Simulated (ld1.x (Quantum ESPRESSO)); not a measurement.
# radon: excitation energies, all-electron against TM

- Element: Rn
- Generator: ld1.x (Quantum ESPRESSO) 7.5
- Type: norm-conserving Troullier–Martins (Kleinman–Bylander form)
- Functional: LDA (PZ)
- Relativity: fully relativistic
- Frozen core: [Xe] 4f14 5d10
- Valence charge: 8
- Reference configuration: 6s2 6p6
- Partial waves: 6s (bound): rc 1.55 bohr; 6p (bound): rc 1.75 bohr
- Local potential: all-electron potential smoothed inside 1.25 bohr (lloc = -2)
- Core correction: none

Open shells are filled in proportion to 2j + 1 (rel_dist='average').

Energies are relative to the spin-unpolarised reference configuration 6s2 6p6; without spin polarisation the order of configurations can differ from experiment. Not all tests gave a result: 2 of 6 tests not solved or not reliable. Left out of the table: 6s2 6p3 (solver errors, printed error -124 eV); 6s2 6p2 (solver errors, printed error -5.3 eV).

```json
{"valence configuration": "6s1 6p6", "charge": "+1", "ΔE all-electron (eV)": "26.850", "error AE − PS (meV)": "-68"}
{"valence configuration": "6s2 6p5.5", "charge": "+0.5", "ΔE all-electron (eV)": "5.074", "error AE − PS (meV)": "-5.2"}
```

Task: What are ΔE and the potential's error for 6s2 6p5?

Result: ΔE = 12.214 eV all-electron; the error (AE − PS) is -20 meV.

Task: What are ΔE and the potential's error for 6s2 6p4?

Result: ΔE = 33.109 eV all-electron; the error (AE − PS) is -67 meV.

Levels in the configuration 6s2 6p4:

| level | all-electron (eV) | pseudo (eV) |
| --- | --- | --- |
| 6s j=1/2 | -40.703 | -40.822 |
| 6p j=1/2 | -28.461 | -28.558 |
| 6p j=3/2 | -24.005 | -24.029 |

Note: ghost states, extra bound levels that the all-electron valence spectrum of the same l lacks: s at -85.6 eV, d at -31.3 eV, p3/2 at -13.8 eV. A true bound ghost makes a file unfit for plane-wave use.

Time and hardware: the calculation behind this needed 2.4 s (wall time) on one thread (processor not recorded).
